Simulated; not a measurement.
Values are calculated unless marked as measured or tabulated.
Correlation energies from several functionals, in hartree. Species: Ne [Ne]; F6+ [He] 2s1; Mn2+ [Ar] 3d5; Ge2+ [Ar] 3d10 4s2; Cu+ [Ar] 3d10. Level of theory: non-relativistic Kohn-Sham, r2SCAN, spin-polarised, spherical densities, point nucleus; meta-GGA in the generalised Kohn-Sham scheme (a radial shooting solver on a logarithmic mesh with Libxc functionals). Every spin shell is full or empty, so the densities are truly spherical. Functionals are evaluated on that one density, not self-consistently.

functional,Ne,F6+,Mn2+,Ge2+,Cu+
PW92,-0.74144,-0.23343,-1.9773,-2.7684,-2.5158
VWN5,-0.74502,-0.23449,-1.9874,-2.7815,-2.5278
PZ,-0.73877,-0.23271,-1.9658,-2.7649,-2.5112
Wigner,-0.51522,-0.11528,-1.1265,-1.6038,-1.4926
Chachiyo,-0.72588,-0.22984,-1.9389,-2.7280,-2.4768
PBE,-0.34863,-0.057860,-1.0075,-1.4572,-1.3290
PBEsol,-0.40992,-0.075267,-1.1591,-1.6696,-1.5212
LYP,-0.38331,-0.079044,-1.0337,-1.4786,-1.3509
P86,-0.38671,-0.076499,-1.1383,-1.6577,-1.5046
PW91,-0.37996,-0.072691,-1.1003,-1.5852,-1.4428
AM05,-0.66658,-0.20441,-1.8149,-2.5529,-2.3165
revTPSS,-0.36276,-0.058406,-1.0282,-1.4835,-1.3531
SCAN,-0.34440,-0.057556,-1.0018,-1.4706,-1.3414
B95,-0.38887,-0.083944,-1.1928,-1.7623,-1.5870
Tao-Mo,-0.31276,-0.040506,-0.95000,-1.3926,-1.2666

Timing: 5 timed runs behind this took 0.13 to 0.26 s of wall time each (median 0.22 s), on one thread (processor not recorded).
